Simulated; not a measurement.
Values are calculated unless marked as measured or tabulated.
Species: Og. Configuration: [Rn] 5f14 6d10 7s2 7p6 (a chosen configuration; the ground configuration is not known).

Level of theory: scalar-relativistic Kohn-Sham, exchange-only LDA, spin-polarised, spherical densities, finite nucleus; Fermi nuclear charge, rms radius 6.14 fm (estimated from 0.836 A^(1/3) + 0.57 fm) (a radial shooting solver on a logarithmic mesh with Libxc functionals).

Energy parts (eV):
total: -1472628.55
kinetic: 2054194.76
electron-nucleus: -4019463.75
Hartree: 512165.22
exchange: -19524.79

Orbitals (lengths in bohr, moments of r in powers of bohr; <r^-3> diverges for s and p1/2):
1s: occ. 2; eigenvalue (eV) -222524.9; <1/r> 217.0
2s: occ. 2; eigenvalue (eV) -46588.43; <1/r> 51.14
2p: occ. 6; eigenvalue (eV) -33529.42; <1/r> 33.78; <r^-3> 150800
3s: occ. 2; eigenvalue (eV) -12660.99; <1/r> 17.88
3p: occ. 6; eigenvalue (eV) -9204.213; <1/r> 13.25; <r^-3> 40660
3d: occ. 10; eigenvalue (eV) -7338.630; <1/r> 11.78; <r^-3> 3267
4s: occ. 2; eigenvalue (eV) -3727.586; <1/r> 7.767
4p: occ. 6; eigenvalue (eV) -2611.934; <1/r> 6.064; <r^-3> 12080
4d: occ. 10; eigenvalue (eV) -1904.652; <1/r> 5.387; <r^-3> 922.1
4f: occ. 14; eigenvalue (eV) -1277.886; <1/r> 5.006; <r^-3> 216.3
5s: occ. 2; eigenvalue (eV) -1031.152; <1/r> 3.706
5p: occ. 6; eigenvalue (eV) -653.2520; <1/r> 2.941; <r^-3> 3615
5d: occ. 10; eigenvalue (eV) -389.8008; <1/r> 2.520; <r^-3> 248.3
6s: occ. 2; eigenvalue (eV) -220.6458; <1/r> 1.742
5f: occ. 14; eigenvalue (eV) -153.3094; <1/r> 2.113; <r^-3> 45.73
6p: occ. 6; eigenvalue (eV) -110.7551; <1/r> 1.333; <r^-3> 841.2
6d: occ. 10; eigenvalue (eV) -34.8738; <1/r> 0.9994; <r^-3> 41.45
7s: occ. 2; eigenvalue (eV) -26.7367; <1/r> 0.7258
7p: occ. 6; eigenvalue (eV) -6.1810; <1/r> 0.4649; <r^-3> 92.06

The highest occupied level is 7p at -6.181 eV. Summed over all electrons, <r^2> = 98.97 bohr^2, which gives a Langevin (diamagnetic) susceptibility term of -78.4 x 10^-6 cm^3/mol. The electron density at the nucleus is 7.147e+07 e/bohr^3 (large components only).

Time and hardware: the calculation behind this needed 0.48 s on one thread (processor not recorded).
